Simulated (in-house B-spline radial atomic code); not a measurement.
Configurations of Mt VIII (Mt7+), with energies counted from [Rn] 5f14 (6d3/2)2. Method: Dirac-Hartree-Fock, average of each configuration as written, Fermi nucleus of rms radius 6.01962 fm. Calculated with an all-electron radial atomic-structure program (B-spline basis). Energies include first-order Breit, QED and recoil terms.

Occupations are held fixed; configurations that lie above the ionisation limit could autoionise.

```json
{"configuration": "[Rn] 5f14 (6d5/2)2", "E - E(ref) (eV)": "6.3532", "highest orbital": "6d5/2", "its <r> (bohr)": "1.587"}
{"configuration": "[Rn] (5f5/2)6 (5f7/2)7 (6d3/2)2 (7p1/2)1", "E - E(ref) (eV)": "73.74", "highest orbital": "7p1/2", "its <r> (bohr)": "2.215"}
{"configuration": "[Rn] (5f5/2)5 (5f7/2)8 (6d5/2)2 (7g7/2)1", "E - E(ref) (eV)": "140.18", "highest orbital": "7g7/2", "its <r> (bohr)": "7.104"}
{"configuration": "[Rn] (5f5/2)6 (5f7/2)7 (6d5/2)2 (9g7/2)1", "E - E(ref) (eV)": "143.07", "highest orbital": "9g7/2", "its <r> (bohr)": "12.74"}
{"configuration": "[Xe] (4f5/2)5 (4f7/2)8 5d10 5f14 6s2 6p6 (6d3/2)2 9s1", "E - E(ref) (eV)": "973.49", "highest orbital": "9s1/2", "its <r> (bohr)": "5.307"}
{"configuration": "[Xe] (4f5/2)5 (4f7/2)8 5d10 5f14 6s2 6p6 (6d3/2)1 (6d5/2)1 (8f7/2)1", "E - E(ref) (eV)": "984.93", "highest orbital": "8f7/2", "its <r> (bohr)": "6.281"}
```

Q: Order these further configurations by energy, lowest first.
A. [Rn] (5f5/2)6 (5f7/2)7 (6d3/2)1 (6d5/2)1 8s1
B. [Rn] 5f14 (6d5/2)1 8s1
C. [Rn] 5f14 (6d3/2)1 (6d5/2)1
D. [Rn] 5f14 (6d5/2)1 (7p3/2)1
E. [Xe] 4f14 (5d3/2)3 (5d5/2)6 5f14 6s2 6p6 (6d5/2)2 (8g9/2)1

A: C (3.3211 eV), D (33.564 eV), B (49.966 eV), A (103.28 eV), E (353.1 eV).

Q: How far above the reference does [Rn] 5f14 (6d3/2)1 (8g7/2)1 lie?

A: 79.458 eV; its least bound orbital is 8g7/2 with <r> = 9.896 bohr.

Q: How far above the reference does [Xe] 4f14 5d10 5f14 6s2 (6p1/2)2 (6p3/2)3 (6d5/2)2 (8g9/2)1 lie?

A: 131.11 eV; its least bound orbital is 8g9/2 with <r> = 9.789 bohr.

Time and hardware: 14 timed runs behind this needed 1.2 to 1.6 s of wall time each (median 1.5 s), on one thread (processor not recorded).
